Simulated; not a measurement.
`[CH3][Sn]([SH])([Cl])[Cl]` + `CO[SiH](O)O[SiH3]` → `C[O][Sn]([SH])([Cl])[Cl]` + `C[SiH](O)O[SiH3]`  (redistribution)

Program: an electronic-structure code. Geometries: PBE0-D4/def2-TZVP. ΔE: electronic, gas phase. CCSD(T)/CBS is the MP2 limit (def2-TZVPP, def2-QZVPP) plus CCSD(T) − MP2 in def2-TZVPP, frozen cores. Functionals use def2-TZVPP. B3LYP here is the variant with VWN-RPA as its local correlation; programs differ in this. def2 core potentials past Kr. For Sn outer-core shells are correlated without core-valence functions, which leaves a few kJ/mol of doubt a bond. Each species was taken in one conformer, which may not be the lowest.

`[CH3][Sn]([SH])([Cl])[Cl]`:

```xyz
9

C     0.803    1.328   -0.387
Sn   -0.138   -0.434    0.311
S    -1.796   -1.284   -1.168
Cl    1.440   -2.093    0.703
Cl   -1.108   -0.065    2.390
H     1.288    1.117   -1.339
H     1.543    1.635    0.350
H     0.051    2.107   -0.510
H    -2.082   -2.311   -0.349
```

`CO[SiH](O)O[SiH3]`:

Z-matrix (Å, degrees):
```
C
O 1 1.410
H 1 1.091 2 108.3
H 1 1.096 2 111.7 3 119.4
H 1 1.094 2 111.0 3 -119.2
Si 2 1.631 1 124.1 3 -167.3
O 6 1.622 2 112.6 1 -65.0
O 6 1.631 2 106.8 1 176.4
H 6 1.477 2 109.8 1 53.7
Si 7 1.640 6 142.6 2 -89.1
H 8 0.958 6 117.1 2 -24.3
H 10 1.486 7 110.8 6 40.0
H 10 1.484 7 107.7 6 159.5
H 10 1.484 7 110.2 6 -81.2
```

`C[O][Sn]([SH])([Cl])[Cl]`:

```xyz
10

C     1.349   -0.932    0.560
O     0.728    0.306    0.268
Sn   -1.080    0.363   -0.428
S    -1.576    2.650   -0.730
Cl   -2.495   -0.708    1.049
Cl   -1.181   -0.877   -2.373
H     1.443   -1.563   -0.331
H     2.351   -0.712    0.933
H     0.807   -1.490    1.332
H    -0.346    2.962   -0.279
```

`C[SiH](O)O[SiH3]`:

```xyz
13

C     0.735    1.007   -1.465
Si   -0.225    1.022    0.115
O     0.848    1.387    1.305
O    -0.933   -0.429    0.386
Si   -0.658   -2.021    0.631
H     1.175    1.989   -1.657
H     0.092    0.747   -2.308
H     1.547    0.277   -1.415
H    -1.338    2.005    0.107
H     0.504    1.554    2.183
H     0.458   -2.501   -0.228
H    -1.895   -2.768    0.292
H    -0.310   -2.269    2.054
```

(1) Is it downhill or uphill in electronic energy at CCSD(T)/CBS, and by how much? (Best estimate.)

(2) What do these levels give: PBE0-D4, B3LYP-D4, r2SCAN, B3LYP, HF/def2-QZVPP, MP2/def2-QZVPP? (An estimate is asked.)

Largest T1 diagnostic among the species: 0.013.

Answers

(1) The calculation gave: Uphill: ΔE = +90.3 kJ/mol.

(2) Computed: PBE0-D4 89.1, B3LYP-D4 89.5, r2SCAN 87.3, B3LYP 90.8, HF/def2-QZVPP 105.0, MP2/def2-QZVPP 93.6 kJ/mol.

In def2-TZVPP, CCSD(T) changes the Hartree–Fock value by −12.4 kJ/mol (the triples alone add −3.4 kJ/mol) and MP2 changes it by −10.1 kJ/mol. From PBE to PBE0 (25 % exact exchange), in def2-TZVPP and without D4, ΔE moves by +9.1 kJ/mol.

Wall times of runs on species here (9 to 14 atoms): PBE0-D4/def2-TZVPP single point (4 runs), 1.9 to 6.5 s each on 2 to 4 threads, plus one NVIDIA H100 GPU for 3 of the runs; B3LYP-D4/def2-TZVPP single point (4 runs), 2.8 to 9 s each on 2 to 4 threads, plus one NVIDIA H100 GPU for 3 of the runs; MP2/def2-QZVPP single point (4 runs), 5.5 to 9 s each on 2 to 4 threads, plus one NVIDIA H100 GPU for 3 of the runs; CCSD(T)/def2-TZVPP single point (4 runs), 6.5 to 94 s each on 2 to 4 threads, plus one NVIDIA H100 GPU for 3 of the runs; PBE0-D4/def2-TZVP relaxation (4 runs), 52 s to 2.2 min each on 2 to 4 threads, plus one NVIDIA H100 GPU for 3 of the runs; PBE0-D4/def2-TZVP vibrational analysis, 82 s on 4 threads. They ran on AMD EPYC 7R13 or AMD EPYC 9R45. The hosts and some GPUs were shared, so the times are rough. The program was a development build.
